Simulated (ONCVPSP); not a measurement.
sulfur (S) ONCV: all-electron and pseudo phase curves

- Element: S
- Generator: ONCVPSP 4.0.1
- Type: optimised norm-conserving Vanderbilt (ONCV)
- Functional: BLYP
- Relativity: scalar-relativistic
- Frozen core: [Ne]
- Valence charge: 6
- Reference configuration: 3s2 3p4
- Partial waves: 3s: rc 1.25 bohr, ncon 4, nbas 8, qcut 4.6 1/bohr, 2 projectors, debl 2.2 Ha; 3p: rc 1.20 bohr, ncon 4, nbas 8, qcut 7.2 1/bohr, local
- Local potential: the p channel
- Core correction: polynomial model core, fcfact 0.25

The phase is arctan(r·R′/R) of the radial function R(r), unwrapped; energies in Ha, scanned from -2 to 5 Ha. A pole is an energy at which the radial function vanishes at the test radius. The pseudo phase is shifted by a multiple of π to meet the all-electron one at the reference energy, and phase errors are pseudo minus all-electron; the curves can meet again beyond the range given. Levels narrower than the energy grid can be missing from the lists of poles.

| channel | radius (bohr) | reference energy (Ha) | poles, all-electron | poles, pseudo | unbroken range about the reference energy with phases within 0.05 rad | phase error 1 Ha above the reference energy (rad) |
| --- | --- | --- | --- | --- | --- | --- |
| s | 1.27 | -0.63 | 4.73 | 4.57 | the whole range | -0.000 |
| p | 1.22 | -0.25 | none | 4.56 | below 3.4 | -0.016 |

Phases in the s channel:

| E (Ha) | all-electron | pseudo |
| --- | --- | --- |
| -1.98 | 0.513 | 0.510 |
| -1.62 | 0.278 | 0.276 |
| -1.26 | -0.013 | -0.013 |
| -0.90 | -0.324 | -0.324 |
| -0.54 | -0.602 | -0.602 |
| -0.18 | -0.822 | -0.822 |
| 0.18 | -0.986 | -0.986 |
| 0.54 | -1.107 | -1.107 |
| 0.90 | -1.198 | -1.198 |
| 1.26 | -1.269 | -1.269 |
| 1.62 | -1.325 | -1.325 |
| 1.98 | -1.371 | -1.371 |
| 2.34 | -1.409 | -1.409 |
| 2.70 | -1.442 | -1.442 |
| 3.06 | -1.470 | -1.471 |
| 3.42 | -1.496 | -1.498 |
| 3.78 | -1.518 | -1.522 |
| 4.14 | -1.539 | -1.544 |
| 4.50 | -1.559 | -1.567 |
| 4.86 | -1.578 | -1.589 |

Run time: the ONCVPSP run behind this took 1.7 s of wall time on one thread (processor not recorded).
